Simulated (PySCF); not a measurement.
Frontier orbitals and the lowest excitations

Species: C₉H₇BCl₂.
Numbering: `[Cl:1][B:2]([Cl:3])[C:4]1=[CH:5][CH2:6][c:7]2[cH:8][cH:9][cH:10][cH:11][c:12]21` (hydrogens: H13 on C5; H14, H15 on C6; H16 on C8; H17 on C9; H18 on C10; H19 on C11)

Geometry (PBE0-D3(BJ)/def2-SVP, Å), atoms numbered from 1 in this order:
```xyz
19
C9H7BCl2 angstrom
Cl     6.4674    3.5621    1.4318
B      6.5641    1.8721    0.9621
Cl     8.1785    1.1827    0.8192
C      5.3178    1.0081    0.6911
C      5.4091   -0.3158    0.3810
C      4.0666   -0.9351    0.1839
C      3.1293    0.2120    0.4173
C      1.7420    0.2527    0.3722
C      1.0956    1.4634    0.6301
C      1.8363    2.6095    0.9266
C      3.2302    2.5744    0.9739
C      3.8819    1.3663    0.7183
H      6.3478   -0.8654    0.2883
H      3.9028   -1.7727    0.8869
H      3.9679   -1.3713   -0.8274
H      1.1631   -0.6449    0.1393
H      0.0046    1.5145    0.5995
H      1.3167    3.5500    1.1255
H      3.7975    3.4757    1.2074
```

Computed with TDDFT CAM-B3LYP/def2-SVPD, vertical, gas phase, core orbitals frozen in the response in PySCF.

Kohn–Sham orbitals with the atoms that hold most of them (Löwdin shares over 4%, at most four atoms; ? is withheld):

```json
{"orbital": "HOMO-3", "ε (eV)": "-10.25", "atoms": "Cl1 54%, Cl3 24%"}
{"orbital": "HOMO-2", "ε (eV)": "-10.13", "atoms": "C4 23%, C5 14%, C12 10%, C9 9%"}
{"orbital": "HOMO-1", "ε (eV)": "-8.48", "atoms": "?"}
{"orbital": "HOMO", "ε (eV)": "-7.89", "atoms": "?"}
{"orbital": "LUMO", "ε (eV)": "-1.08", "atoms": "B2 26%, C5 23%, C4 15%, Cl1 11%"}
{"orbital": "LUMO+1", "ε (eV)": "0.50", "atoms": "C9 16%, C12 15%, C11 13%, C8 12%"}
{"orbital": "LUMO+2", "ε (eV)": "0.71", "atoms": "C7 19%, C10 18%, C11 12%, C8 12%"}
```

Problem. Which atoms hold the HOMO-1, and with what shares?

Solution. C10 (bonded to 2 C and H) 20%; C11 (bonded to 2 C and H) 20%; C8 (bonded to 2 C and H) 19%; C7 (bonded to 3 C) 17%.

Problem. Which atoms hold the HOMO, and with what shares?

Solution. C9 (bonded to 2 C and H) 17%; C12 (bonded to 3 C) 16%; C5 (bonded to 2 C and H) 15%; C4 (bonded to B and 2 C) 11%.

Problem. The HOMO–LUMO gap is 6.81 eV. Where does the response calculation put the lowest singlet, and from which orbitals?

Solution. S1 is at 4.27 eV (f = 0.046), 2.54 eV below the gap, made of HOMO→LUMO (97%). Without the coupling terms of the response equations the lowest excitation would equal the gap.

Problem. Give energy, strength and leading configuration of S1, S2, S4 and S7, and follow the Löwdin shares of the leading atoms from the occupied to the empty orbital.

Solution. 
- S1 (4.27 eV, f 0.046), HOMO→LUMO (97%): C9 17% → at most 11%, C12 16% → at most 11%, B2 at most 12% → 26%, C5 15% → 23%
- S2 (4.89 eV, f 0.014), HOMO-1→LUMO (72%): C10 20% → at most 11%, C11 20% → at most 11%, B2 at most 18% → 26%, C5 at most 18% → 23%
- S4 (5.60 eV, f 0.220), HOMO→LUMO+1 (76%): C9 17% → 16%, C12 16% → 15%
- S7 (6.16 eV, f 0.161), HOMO-2→LUMO (83%): C4 23% → 15%, C5 14% → 23%, B2 at most 10% → 26%

Löwdin shares depend on the basis, the more so with diffuse functions.

The TDDFT CAM-B3LYP/def2-SVPD run behind this (19 atoms in its input) needed 2.4 min of wall time on one thread of Arm Neoverse V1, with a peak memory of 1.7 GiB. The host was shared, so the time is rough.
